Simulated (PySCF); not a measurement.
A species of formula C4H10P2S has this rotational fingerprint, computed with CAM-B3LYP/def2-SVPD in PySCF (dipole) on a GFN2-xTB geometry, gas phase:

- Rotational constants: A = 1883, B = 1062, C = 872.8 MHz
- Dipole components: |μa| = 3.95 D, |μb| = 1.00 D, |μc| = 1.01 D
- Inertial defect: -165.04 u·Å²
- κ: -0.62

Task: Which candidate fits, each taken in the one conformer that was computed?
A. `[CH3:1][C@@H:2]1[C@@H:3]([CH3:4])[P:5]1([PH2:6])=[S:7]` with C3–P5–P6–H -157° and 111°
B. `[CH2:1]=[CH:2][CH2:3][P@@:4]([CH3:5])([PH2:6])=[S:7]` with C1–C2–C3–P4 104°, C2–C3–P4–C5 -66°, C3–P4–P6–H 73° and 165°
C. `[CH3:1]/[CH:2]=[CH:3]\[P@H:4](=[S:5])[CH2:6][PH2:7]` with C2–C3–P4–S5 -68°, C3–P4–C6–P7 78°, P4–C6–P7–H 52° and -40°
D. `[PH2:1][P:2]1[CH2:3][CH2:4][S:5][CH2:6][CH2:7]1` with H–P1–P2–C3 176° and 84°, P1–P2–C3–C4 163°, P2–C3–C4–S5 -72°, C3–C4–S5–C6 63°, C4–S5–C6–C7 -62°

Result: B. It is C=CC[P@@](C)(P)=S, an asymmetric top, point group C1. The candidates at the same level (rigid rotor, commonest isotopes):

```
                  SMILES  A (MHz)  B (MHz)  C (MHz)  μa (D)  μb (D)  μc (D)  Δ (u·Å²)  point group                       rotor
       C=CC[P@@](C)(P)=S     1883     1062    872.8    3.95    1.00    1.01   -165.04           C1              asymmetric top
C[C@@H]1[C@@H](C)P1(P)=S     1423     1410    903.6    3.91    1.24    0.83   -154.25           C1  near-oblate asymmetric top
               PP1CCSCC1     3062    909.2    792.7    0.79    0.01    0.66    -83.37            –              asymmetric top
       C/C=C\[P@H](=S)CP     2233    890.9    725.8    1.48    3.69    1.42    -97.29           C1              asymmetric top
```

`PP1CCSCC1` has A 63 % too high; `C/C=C\[P@H](=S)CP` has A 19 % too high; `C[C@@H]1[C@@H](C)P1(P)=S` has B 33 % too high. No structure here is proved a minimum.

Run times: 4 timed runs behind this (TDDFT CAM-B3LYP/def2-SVPD; inputs of 17 atoms) took 49 s to 3.1 min of wall time each, on one thread of Arm Neoverse N1 or Arm Neoverse V2 (where recorded). Some hosts were shared with other jobs, which can slow a run.
